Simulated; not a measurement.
Results of a calculation; reference values are marked as such.
Question: Coherent X-ray form factor from a spherical all-electron density. Level of theory: scalar-relativistic Kohn-Sham, BLYP, spin-polarised, spherical densities, finite nucleus; Fermi nuclear charge, rms radius of each element as measured or else 0.836 A^(1/3) + 0.57 fm (a radial shooting solver on a logarithmic mesh with Libxc functionals).

sin(theta)/lambda (1/angstrom),f0 (electrons)
0.05,76.575
0.1,75.332
0.15,73.363
0.2,70.809
0.25,67.832
0.3,64.602
0.4,57.980
0.5,51.836
0.6,46.555
0.8,38.429
1,32.358
1.25,26.294
1.5,21.619
2,16.051

The species is in the configuration that NIST lists as its ground one. Which atom or ion scatters so?

Answer: The radon ion Rn9+, [Xe] 4f14 5d9. Extrapolating in s^2 from the first two rows gives f0(0) = 77.0, near the electron count 77; among species with that count, the fall with angle is slower the higher Z, and the table is that of Z = 86; from so few rows the species is fixed only to a neighbour or two.

Time and hardware: the run behind this took 0.27 s on one thread (processor not recorded).
